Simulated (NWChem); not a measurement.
# BNH6; SMILES of its parts B.N

```xyz
8

B      0.0000     0.0000     0.9258
H      1.1609     0.2125     1.2515
H     -0.7645     0.8992     1.2515
H     -0.3965    -1.1116     1.2515
N      0.0000     0.0000    -0.7099
H      0.6142    -0.7264    -1.0797
H      0.3220     0.8951    -1.0797
H     -0.9362    -0.1687    -1.0797
```
Atoms are numbered in this order, from 1.

Geometry: optimised at PBE0/def2-SVP.

 Unshifted, non-relativistic core excitations; the lowest 4 roots alone, so stronger bands may lie above.

### Question
List the first N K-edge excitations from BHandHLYP/def2-TZVP, restricted-window TDA (NWChem).

### Answer
| state | energy (eV) | dipole oscillator strength | leading excitation (squared amplitude) |
|---|---|---|---|
| S1 | 400.8 | 0.0117 | 1s of atom 5 or its equivalents → LUMO (0.94) |
| S2 | 401.9 | 0.0460 | 1s of atom 5 or its equivalents → LUMO+1 (0.78) |
| S3 | 401.9 | 0.0460 | 1s of atom 5 or its equivalents → LUMO+2 (0.78) |
| S4 | 405.1 | 0.0121 | 1s of atom 5 or its equivalents → LUMO+4 (0.57) |
